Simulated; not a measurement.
Reactions of BH6NOSi (`NB[SiH2]O`).

Computed with an electronic-structure code on PBE0-D4/def2-TZVP structures; ΔE is electronic, products minus reactants. CCSD(T)/CBS is the MP2 limit (def2-TZVPP, def2-QZVPP) plus CCSD(T) − MP2 in def2-TZVPP, frozen cores. This one scheme is used for every species. Functionals use def2-TZVPP. B3LYP here is the variant with VWN-RPA as its local correlation; programs differ in this. For Br, Ga, Ge outer-core shells are correlated without core-valence functions, which leaves a few kJ/mol of doubt a bond. Scalar relativity is left out up to krypton. Each species was taken in one conformer, which may not be the lowest. Close contacts that the SMILES don't draw, and that count in the energies: Br···B 2.32 Å in `BCBr`; H···B 1.34 Å in `BB[SiH2]O`.

```
                                                                        reaction  CCSD(T)/CBS(def2) (kcal/mol)
                                     `NB[SiH2]O` + `BCBr` → `NBCBr` + `B[SiH2]O`                           2.0
                                             `NB[SiH2]O` + H₂S → `NBS` + silanol                         -21.3
                               `NB[SiH2]O` + `FB(F)Cl` → `NB[SiH2]Cl` + `OB(F)F`                         -17.6
                                  `NB[SiH2]O` + GeH₄ → `O[SiH2][BH][GeH3]` + NH₃                             ?
                       `NB[SiH2]O` + `C[SiH](O)BO` → `CB[SiH2]O` + `N[SiH](O)BO`                          18.4
                     `NB[SiH2]O` + `C=C[SiH](O)O` → `C=C[SiH](O)O[SiH2]O` + `BN`                             ?
        `NB[SiH2]O` + `[NH2][Ga]([Cl])[Br]` → `NB[SiH2]N` + `[OH][Ga]([Cl])[Br]`                           8.7
     `NB[SiH2]O` + `[BH2][GeH]([CH3])[F]` → `BB[SiH2]O` + `[CH3][GeH]([NH2])[F]`                          17.5
`NB[SiH2]O` + `[NH2][GeH]([F])[SiH3]` → `NB[SiH2][SiH3]` + `[NH2][GeH]([OH])[F]`                           8.2
                                         `NB[SiH2]O` + `OCF` → `NBOCF` + silanol                             ?
```

Question: Fill in the missing values. (An estimate is asked.)

Answer: the program gave: `NB[SiH2]O` + GeH₄ → `O[SiH2][BH][GeH3]` + NH₃: +33.8 kcal/mol; `NB[SiH2]O` + `C=C[SiH](O)O` → `C=C[SiH](O)O[SiH2]O` + `BN`: -37.5 kcal/mol; `NB[SiH2]O` + `OCF` → `NBOCF` + silanol: -32.4 kcal/mol.

Largest T1 diagnostic: 0.014, for `NB[SiH2][SiH3]`.

Wall-clock times of runs on species here (3 to 15 atoms): PBE0-D4/def2-TZVPP single point (30 runs), 0.25 to 6.5 s each on 2 to 4 threads, plus one NVIDIA H100 GPU for one of the runs; MP2/def2-QZVPP single point (25 runs), 4.3 to 29 s each on 2 to 4 threads, plus one NVIDIA H100 GPU for one of the runs; PBE0-D4/def2-TZVP relaxation (30 runs), 0.6 to 98 s each on 2 to 4 threads, plus one NVIDIA H100 GPU for one of the runs; PBE0-D4/def2-TZVP vibrational analysis (24 runs), 2.9 s to 2.7 min each on 2 to 4 threads. They ran on various AMD EPYC, Arm Neoverse and Intel Xeon processors (where recorded). Some hosts and some GPUs were shared, so the times are rough. The program was a development build.
